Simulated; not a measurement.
Two isomers of C3H7ClSi: A = `CC(C)[Si]Cl`, B = `C[Si]1(Cl)CC1`.

Isolated molecules relaxed with PBE0-D4/def2-TZVP; ΔE leaves out vibrations. CBS: MP2 limit from def2 TZ/QZ plus the TZ coupled-cluster correction, frozen cores. DFT in def2-TZVPP. B3LYP here is the variant with VWN-RPA as its local correlation; programs differ in this. One conformer a species, not always the lowest.

Task: Which isomer does CCSD(T)/CBS put lower? Give the gap. (An estimate is asked.)

Result: Computed: B, by 62.0 kJ/mol.

Task: Give E(B) − E(A) in kJ/mol with CCSD(T)/def2-TZVPP, PBE-D4, B3LYP-D4, r2SCAN-D4, B3LYP, HF/def2-TZVPP, MP2/def2-TZVPP. (Best estimate.)

Result: the program gave: CCSD(T)/def2-TZVPP -58.8, PBE-D4 -64.2, B3LYP-D4 -54.4, r2SCAN-D4 -83.7, B3LYP -59.7, HF/def2-TZVPP -59.3, MP2/def2-TZVPP -73.6. None reverses the order clearly.

Largest T1 diagnostic: 0.011.

The D4 term adds +5.3 kJ/mol with B3LYP and +2.6 kJ/mol with PBE0; it sums over pairs of atoms, weighted by their polarisabilities, and B3LYP, whose exchange is more repulsive, gets the larger term. From PBE to PBE0 (25 % exact exchange), in def2-TZVPP and without D4, E(B) − E(A) moves by −6.7 kJ/mol.

Wall times of runs on species here (12 atoms): PBE-D4/def2-TZVPP single point (2 runs), 2.4 to 3.5 s each; PBE0-D4/def2-TZVP vibrational analysis, 3.3 min. They ran on 4 threads of Arm Neoverse V1 or Arm Neoverse V2. The hosts were shared, so the times are rough. The program was a development build.
